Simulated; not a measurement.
```yaml
crystal:
  periodic: [false, false, false]
  atoms:
    - {symbol: K, position_ang: [-1.457732, -1.450699, -4.495773]}
    - {symbol: Cl, position_ang: [-1.594481, -1.588720, -1.503529]}
    - {symbol: K, position_ang: [-1.526505, -1.523025, 1.526985]}
    - {symbol: Cl, position_ang: [-1.524219, -1.523023, 4.548704]}
    - {symbol: Cl, position_ang: [-1.526662, 1.527379, -4.546457]}
    - {symbol: K, position_ang: [-1.524488, 1.527454, -1.524734]}
    - {symbol: Cl, position_ang: [-1.587598, 1.593336, 1.505884]}
    - {symbol: K, position_ang: [-1.446830, 1.454845, 4.497921]}
    - {symbol: Cl, position_ang: [1.520120, -1.528013, -4.548404]}
    - {symbol: K, position_ang: [1.521874, -1.527583, -1.526726]}
    - {symbol: Cl, position_ang: [1.589657, -1.593152, 1.503689]}
    - {symbol: K, position_ang: [1.453831, -1.454301, 4.495899]}
    - {symbol: K, position_ang: [1.451253, 1.450088, -4.498053]}
    - {symbol: Cl, position_ang: [1.591889, 1.588604, -1.506054]}
    - {symbol: K, position_ang: [1.528599, 1.523224, 1.524474]}
    - {symbol: Cl, position_ang: [1.531301, 1.523587, 4.546154]}
basis:
  gaussian: {orbitals: def2-SVP}
magnetization: {spin_polarized: true, initial_magnetization: 2}
hamiltonian: {xc: pbe0, dispersion: d4}
scf: {omitted_lower_state_checks: [starts]}
output: {orbitals: {seedname: orbitals}}
```

```sh
$ dft run in.yaml --threads 4 --pin off --events-out ev --progress --plain --max-ram 6963MiB
```

Q: Does this run fit into the memory that it is given?

A: No. It has 336 basis functions, and the program plans for 8 GiB where 7 GiB are given.

Run time: the PBE0-D4/def2-SVP single point behind this (16 atoms in its input) lasted 8 s of wall time on 4 threads of Intel Xeon at 2.5 GHz. The host was shared, so the time is rough. The program was a development build.
